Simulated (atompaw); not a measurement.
Before and after: PAW (atompaw) potential for Pa (Z = 91)

| Property | Result |
| --- | --- |
| Element | protactinium (Pa) |
| Generator | atompaw 4.2.0.5 |
| Type | PAW |
| Functional | PBEsol |
| Relativity | scalar-relativistic |
| Frozen core | [Xe] 4f14 5d10 |
| Valence charge | 13 |
| Reference configuration | 5f2 6s2 6p6 6d1 7s2 7p0 |
| Partial waves | 6s (bound): rc 2.80 bohr; 7s (bound): rc 2.10 bohr; 6p (bound): rc 2.70 bohr; 7p (bound, empty): rc 3.00 bohr; 6d (bound): rc 3.00 bohr; 6d channel at 0.25 Ry: rc 3.00 bohr; 5f (bound): rc 3.00 bohr; 5f channel at 5.15 Ry: rc 3.00 bohr |
| Local potential | bessel scheme, radius 2.90 bohr |
| Core correction | smooth core density matched at 1.70 bohr |
| Augmentation charge | besselshape compensation charge, radius 2.70 bohr; PAW radius 3.00 bohr; waves and projectors: custom polynom2 7 10 vanderbiltortho |

Change: wave 5f (bound): rc 3.00 bohr becomes 5f (bound): rc 1.76 bohr.

Cutoffs: the cutoffs (Ry, on a coarse ladder) from which the occupation-weighted sum of valence levels, in a spherical-Bessel basis at the reference potential, stays within 10 and 1 mRy of its value at 400 Ry; they do not see the model core or the augmentation charge, which bear on the density cutoff.

Question: What does the change do?

Answer: The potential gets harder (30 Ry and 60 Ry → 50 Ry and 230 Ry); neither file shows a bound ghost.

```csv
quantity,base,changed
"cutoff, loose",30 Ry,50 Ry
"cutoff, tight",60 Ry,230 Ry
loose cutoff by channel (10 mRy a level),"s 8 Ry, p 15 Ry, d 10 Ry, f 15 Ry","s 8 Ry, p 15 Ry, d 10 Ry, f 25 Ry"
bound ghosts,none,none
s: phases at 3.01 bohr within 0.05 rad from the reference energy up to (Ry; the scan ends near 5),4.0,4.0
p: phases at 3.01 bohr within 0.05 rad from the reference energy up to (Ry; the scan ends near 5),0.8,0.8
d: phases at 3.01 bohr within 0.05 rad from the reference energy up to (Ry; the scan ends near 5),3.2,3.2
f: phases at 3.01 bohr within 0.05 rad from the reference energy up to (Ry; the scan ends near 5),-0.1,-0.1
lowest overlap eigenvalue by channel,"s 0.44, p 0.69, d 0.90, f 1.00","s 0.44, p 0.69, d 0.90, f 1.00"
```

 The cutoffs see the waves, projectors and local potential, not the compensation charge or the core.

Timing: of two timed runs behind this, the shorter took 7.4 s of wall time and the longer 7.5 s, on one thread (processor not recorded).
